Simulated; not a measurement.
## What each rung costs, and what it gives

Saddle point of CH5NOSi, singlet (CH₅NOSi ([NH][C]([OH])[SiH3]) → CH₅NOSi ([NH2][C]([O])[SiH3]); bonds formed: H1–N5; bonds broken: H1–O2), PBE0-D4/def2-TZVP structure:

```csv
atom,x (Å),y (Å),z (Å)
H1,-1.1165,-1.6099,-0.9667
O2,-0.0742,-1.7930,-0.1765
C3,-0.2436,-0.5198,-0.2237
Si4,0.8789,0.6819,0.7225
N5,-1.2667,-0.2969,-0.9965
H6,0.4426,2.0720,0.4421
H7,0.7536,0.3826,2.1677
H8,2.2699,0.4722,0.2597
H9,-1.6439,0.6109,-1.2286
```

Barriers are electronic and count from the start structure reached by relaxing down the imaginary mode.

Program: an electronic-structure code. Basis: as named in each row. Cores are frozen in the correlated methods. B3LYP uses VWN-RPA correlation. Extrapolation: Hartree–Fock as exp(−7.88 √X), correlation as X^−2.97.

Times are rough, for one single point on 4 threads of a shared host (Intel Xeon Platinum 8175M).

The estimate by CCSD(T) at an estimated basis limit (MP2 extrapolated from triple and quadruple zeta, plus CCSD(T) − MP2 in triple zeta) is 142.8 kJ/mol.

```csv
method,basis,time (s),barrier (kJ/mol),method less estimate
HF,STO-3G,under 1,246.1,103.2
PBE-D4,STO-3G,under 1,79.0,-63.8
SPW92,def2-SVP,under 1,88.1,-54.7
PBE-D4,def2-SVP,under 1,104.1,-38.7
B3LYP-D4,6-31G,under 1,130.6,-12.2
PBE0-D4,def2-SVP,under 1,124.7,-18.1
SPW92,def2-TZVPP,under 1,100.8,-42.1
PBE-D4,def2-TZVPP,1,116.1,-26.7
BLYP-D4,def2-TZVPP,1,126.7,-16.2
PBE0-D4,def2-TZVPP,2,134.3,-8.5
B3LYP-D4,def2-TZVPP,2,140.1,-2.8
BHLYP-D4,def2-TZVPP,2,161.4,18.6
CCSD(T),def2-SVP,2,139.9,-2.9
CAM-B3LYP-D4,def2-TZVPP,2,142.1,-0.7
r2SCAN-D4,def2-TZVPP,2,129.2,-13.6
wB97M-V,def2-SVP,2,131.2,-11.6
r2SCAN0-D4,def2-TZVPP,2,142.1,-0.7
RPA on PBE,def2-TZVPP,3,140.1,-2.8
B2PLYP,def2-TZVPP,3,138.2,-4.6
PBE-QIDH,def2-TZVPP,3,140.7,-2.1
B97M-V,def2-TZVPP,4,144.5,1.7
wB97X-V,def2-TZVPP,4,143.0,0.2
wB97M-V,def2-TZVPP,4,142.2,-0.7
MP2,def2-QZVPP,13,133.6,-9.3
CCSD(T),def2-TZVPP,29,144.7,1.9
```

All methods are single points on the PBE0-D4 structures.

The T1 diagnostic stays at or below 0.020.

Labels in which every atom is bracketed show which atoms are joined, not bond orders.
